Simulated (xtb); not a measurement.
xtb input (GFN2-xTB):

```bash
xtb mol.xyz --gfn 2 --sp --chrg 1 --uhf 1
```
mol.xyz:
```
3

Al    -0.00000000    -0.00000000    -0.02370278
O     -0.00000000    -0.00000000    -1.72887262
F      0.00000000     0.00000000     1.57101302
```

End of the output:

```
         :::::::::::::::::::::::::::::::::::::::::::::::::::::
         ::                     SUMMARY                     ::
         :::::::::::::::::::::::::::::::::::::::::::::::::::::
         :: total energy              -9.305350689863 Eh    ::
         :: gradient norm              0.062182472251 Eh/a0 ::
         :: HOMO-LUMO gap              3.959331645213 eV    ::
         ::.................................................::
         :: SCC energy                -9.336821140177 Eh    ::
         :: -> isotropic ES            0.199916945110 Eh    ::
         :: -> anisotropic ES         -0.003777474896 Eh    ::
         :: -> anisotropic XC         -0.012441992511 Eh    ::
         :: -> dispersion             -0.000696479694 Eh    ::
         :: repulsion energy           0.031470450314 Eh    ::
         :: add. restraining           0.000000000000 Eh    ::
         :: total charge               1.000000000000 e     ::
         :::::::::::::::::::::::::::::::::::::::::::::::::::::

           -------------------------------------------------
          |                Property Printout                |
           -------------------------------------------------

    * Orbital Energies and Occupations

         #    Occupation            Energy/Eh            Energy/eV
      -------------------------------------------------------------
         1        2.0000           -1.1512154             -31.3262
         2        2.0000           -0.9867710             -26.8514
         3        2.0000           -0.8733892             -23.7661
         4        2.0000           -0.8504692             -23.1424
         5        2.0000           -0.8504692             -23.1424
         6        2.0000           -0.8300984             -22.5881
         7        1.5000           -0.8192369             -22.2926
         8        1.5000           -0.8192369             -22.2926 (HOMO)
Note: The following floating-point exceptions are signalling: IEEE_DENORMAL
normal termination of xtb
         9                         -0.6737342             -18.3332 (LUMO)
        10                         -0.4798826             -13.0583
        11                         -0.4798826             -13.0583
        12                         -0.4616584             -12.5624
        13                         -0.4616584             -12.5624
        14                         -0.2888224              -7.8593
        15                         -0.2888224              -7.8593
        16                          0.0312372               0.8500
        17                          0.7695735              20.9412
      -------------------------------------------------------------
                  HL-Gap            0.1455028 Eh            3.9593 eV
             Fermi-level           -0.7828612 Eh          -21.3027 eV

     #   Z          covCN         q      C6AA      α(0)
     1  13 Al       1.407     0.848   200.451    35.364
     2   8 O        0.734     0.088    14.018     5.017
     3   9 F        0.672     0.064     8.855     3.513

 Mol. C6AA /au·bohr⁶  :        400.779132
 Mol. C8AA /au·bohr⁸  :      26656.510737
 Mol. α(0) /au        :         43.894610

Wiberg/Mayer (AO) data.
largest (>0.10) Wiberg bond orders for each atom

 ---------------------------------------------------------------------------
     #   Z sym  total        # sym  WBO       # sym  WBO       # sym  WBO
 ---------------------------------------------------------------------------
     1  13 Al   3.148 --     2 O    1.610     3 F    1.538
     2   8 O    1.763 --     1 Al   1.610     3 F    0.153
     3   9 F    1.691 --     1 Al   1.538     2 O    0.153
 ---------------------------------------------------------------------------

Topologies differ in total number of bonds
Writing topology from bond orders to xtbtopo.mol

molecular dipole:
                 x           y           z       tot (Debye)
 q only:        0.000       0.000      -0.136
   full:       -0.000      -0.000      -0.037       0.095
molecular quadrupole (traceless):
                xx          xy          yy          xz          yz          zz
 q only:       -0.751       0.000      -0.751       0.000       0.000       1.502
  q+dip:       -0.776       0.000      -0.776       0.000       0.000       1.552
   full:        2.436       0.000       2.436       0.000       0.000      -4.871

           -------------------------------------------------
          | TOTAL ENERGY               -9.305350689863 Eh   |
          | GRADIENT NORM               0.062182472251 Eh/α |
          | HOMO-LUMO GAP               3.959331645213 eV   |
           -------------------------------------------------

------------------------------------------------------------------------
------------------------------------------------------------------------
 total:
 SCF:
```
